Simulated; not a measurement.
What each rung costs, and what it gives

Saddle point of C2H7ClZn, singlet (C₂H₆Zn ([CH3][Zn][CH3]) + HCl → CH₃ClZn ([CH3][Zn][Cl]) + CH₄; bonds formed: Zn1–Cl5, C2–H4; bonds broken: Zn1–C2, H4–Cl5), PBE0-D4/def2-TZVP structure:

```
11
angstrom
Zn -0.1867 -0.1670 -0.0842
C 1.3434 1.0711 0.5285
C -1.0206 -1.7002 -0.9211
H -0.1262 1.4645 0.8679
Cl -1.5880 1.6765 1.0983
H 1.8316 1.2704 -0.4298
H 1.3864 2.0146 1.0840
H 1.9486 0.3635 1.1027
H -1.7205 -1.3646 -1.6891
H -0.2859 -2.3620 -1.3824
H -1.5819 -2.2667 -0.1750
```

Barriers are electronic and count from the start structure reached by relaxing down the imaginary mode.

Basis: as named in each row; cores frozen in the correlated methods. The 3s and 3p shells of Cu and Zn are frozen; filled d shells are correlated. B3LYP uses VWN-RPA correlation. Extrapolation: Hartree–Fock as exp(−7.88 √X), correlation as X^−2.97.

Times are rough, for one single point on 8 threads of a shared host (Arm Neoverse V1).

The estimate by CCSD(T) at an estimated basis limit (MP2 extrapolated from triple and quadruple zeta, plus CCSD(T) − MP2 in triple zeta) is 11.36 kcal/mol.

```
      method       basis  time (s)  barrier (kcal/mol)  method less estimate
          HF      STO-3G   under 1               23.94                 12.58
       SPW92    def2-SVP   under 1               -1.28                -12.65
      PBE-D4    def2-SVP   under 1                4.26                 -7.10
    B3LYP-D4       6-31G   under 1                4.91                 -6.46
     PBE0-D4    def2-SVP   under 1                6.29                 -5.08
       SPW92  def2-TZVPP         1                0.85                -10.51
      PBE-D4  def2-TZVPP         1                6.16                 -5.20
     BLYP-D4  def2-TZVPP         2                9.76                 -1.60
      PBE-D4      STO-3G         2                4.57                 -6.80
    BHLYP-D4  def2-TZVPP         2               12.70                  1.33
    B3LYP-D4  def2-TZVPP         2               10.72                 -0.65
     PBE0-D4  def2-TZVPP         2                7.76                 -3.61
CAM-B3LYP-D4  def2-TZVPP         2               11.73                  0.36
     wB97M-V    def2-SVP         3                9.62                 -1.75
     CCSD(T)    def2-SVP         3               13.85                  2.48
   r2SCAN-D4  def2-TZVPP         3                6.45                 -4.91
      B2PLYP  def2-TZVPP         4               11.76                  0.39
  r2SCAN0-D4  def2-TZVPP         4                7.82                 -3.55
    PBE-QIDH  def2-TZVPP         4                9.69                 -1.68
  RPA on PBE  def2-TZVPP         4               13.99                  2.63
     wB97X-V  def2-TZVPP         6               11.76                  0.40
     wB97M-V  def2-TZVPP         6               11.50                  0.14
      B97M-V  def2-TZVPP         6               10.55                 -0.82
         MP2  def2-QZVPP        13               10.84                 -0.52
     CCSD(T)  def2-TZVPP       130               12.68                  1.31
```

All methods are single points on the PBE0-D4 structures; a negative value means that the method puts the saddle structure below the start.

T1 diagnostic: at most 0.013.

Hydrogen chloride, the by-product of chloride precursors, can attack films and sites by steps of this kind.

Labels in which every atom is bracketed show which atoms are joined, not bond orders.
